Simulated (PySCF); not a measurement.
Identify the unknown among the candidates.

All candidates are C7H10F3N.

- 13C NMR: chemical shifts (computed TMS as zero) by class: 194.0 (1 C), 134.1 (1 C), 59.2 (1 C), 41.7 (1 C), 30.3 (1 C), 28.6 (1 C), 27.4 (1 C) ppm [GIAO PBE0/pcSseg-1]
- Dipole: 3.32 D [PBE0/pcSseg-1]
- NMR, other nuclei: isotropic shieldings of nuclei other than C and H, by class: -69 (1 N), 258 (3 F) ppm [GIAO PBE0/pcSseg-1]
- Rotational structure: rotational constants A, B, C: 2.635, 0.566, 0.532 GHz [GFN2-xTB]
- 1H NMR: chemical shifts (computed TMS as zero) by class: 4.27 (2 H), 2.54 (2 H), 2.28 (2 H), 1.92 (2 H), 1.74 (2 H) ppm [GIAO PBE0/pcSseg-1]

Gas-phase values; electronic properties from PySCF, density fitting. Levels stand in brackets. The structure is a single GFN2-xTB conformer in the gas phase; no vibrational or solvent corrections. NMR values are class means; diastereotopic atoms form classes of their own.

Problem. Which candidate is it?
A. `FC(F)(F)CN=C1CCCC1`
B. `C=NC(C)(C)CC(F)=C(F)F`
C. `CC[C@@](F)(C(F)F)[C@H](C)C#N`

Solution. A. It is `FC(F)(F)CN=C1CCCC1`. Numbering: `[F:1][C:2]([F:3])([F:4])[CH2:5][N:6]=[C:7]1[CH2:8][CH2:9][CH2:10][CH2:11]1`. Its formula, C7H10F3N, gives 2 degrees of unsaturation: 1 ring and 1 π bond in the structure found. 7 carbons fall into 7 classes; from least to most shielded: imine carbon [C7] (194.0 ppm), CF3 carbon [C2] (134.1 ppm), chain sp3 carbon bound to nitrogen [C5] (59.2 ppm), ring CH2 carbon [C11] (41.7 ppm), ring CH2 carbon [C8] (30.3 ppm), ring CH2 carbon [C9] (28.6 ppm), ring CH2 carbon [C10] (27.4 ppm). Hydrogen classes from least to most shielded: 2 H on an sp3 carbon bound to nitrogen, C5 (4.27 ppm, a mean of values up to 0.8 ppm apart in this geometry), 2 H on a ring CH2 carbon, C11 (2.54 ppm), 2 H on a ring CH2 carbon, C8 (2.28 ppm, a mean of values up to 0.6 ppm apart in this geometry), 2 H on a ring CH2 carbon, C9 (1.92 ppm), 2 H on a ring CH2 carbon, C10 (1.74 ppm). The other shieldings belong to: -69 ppm, imine nitrogen [N6]; 258 ppm, fluorine of a CF3 group [F1/F3/F4]. The optimised geometry has point group C1 and is an asymmetric top.

The others, at the same levels:
- `CC[C@@](F)(C(F)F)[C@H](C)C#N` fails: its computed 13C shifts are 123.6 (1 C), 123.6 (1 C), 100.1 (1 C), 34.6 (1 C), 32.7 (1 C), 15.8 (1 C), 9.1 (1 C) ppm, 1H shifts are 6.45 (1 H), 2.69 (1 H), 2.13 (1 H), 1.52 (1 H), 1.48 (3 H), 1.29 (3 H) ppm and rotational constant A is 1.521 GHz (against 2.635 GHz).
- `C=NC(C)(C)CC(F)=C(F)F` fails: it has 6 carbon classes against 7; its computed 13C shifts are 168.9 (1 C), 152.8 (1 C), 136.6 (1 C), 64.4 (1 C), 44.4 (1 C), 27.3 (2 C) ppm, 1H shifts are 7.64 (1 H), 7.54 (1 H), 2.60 (2 H), 1.28 (6 H) ppm and rotational constant A is 1.624 GHz (against 2.635 GHz).

Each candidate is one conformer, not necessarily the lowest. Dipoles, sizes and rotational constants follow the conformer. The torsions of the flexible species, by atom-mapped SMILES:
- `[CH3:1][CH2:2][C@@:3]([F:4])([CH:5]([F:6])[F:7])[C@H:8]([CH3:9])[C:10]#[N:11]`: C1–C2–C3–F4 -59°, C2–C3–C5–F6 158°, C2–C3–C8–C9 -71°
- `[CH2:1]=[N:2][C:3]([CH3:4])([CH3:5])[CH2:6][C:7]([F:8])=[C:9]([F:10])[F:11]`: C1–N2–C3–C4 -6°, N2–C3–C6–C7 -69°, C3–C6–C7–F8 -89°

The conformers of `FC(F)(F)CN=C1CCCC1` aren't listed.

Timing: 3 timed runs behind this (PBE0/pcSseg-1 NMR shielding; inputs of 21 atoms) took 44 to 55 s of wall time each, on one thread (processor not recorded).
